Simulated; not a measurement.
Q: These are the eigenvalues of the occupied orbitals of an atom or ion with whole-number occupations (eV). All-electron calculation, scalar-relativistic Kohn-Sham, PBE, spin-unpolarised, spherical densities, point nucleus. Program: a radial shooting solver on a logarithmic mesh with Libxc functionals.

1s: -108162.5
2s: -20800.74
2p: -17623.87
3s: -5934.978
3p: -5044.551
3d: -4238.599
4s: -2178.064
4p: -1879.205
4d: -1569.303
4f: -1242.907

Which element is it, and in what charge state? The configuration may be excited.

A: Z = 89, actinium, charge +32: Ac32+ in [Kr] 4d10 4f11. The list shows which subshells hold electrons but not how many an open one holds; the 1s level, -3974.9 hartree, gives Z - s = 89.2 by -(Z - s)^2/2, which with screening and relativity narrows Z to a few neighbours, and the depths of the outer levels then fix element, charge and occupations together.

Time and hardware: the run behind this took 0.14 s (wall time) on one thread (processor not recorded).
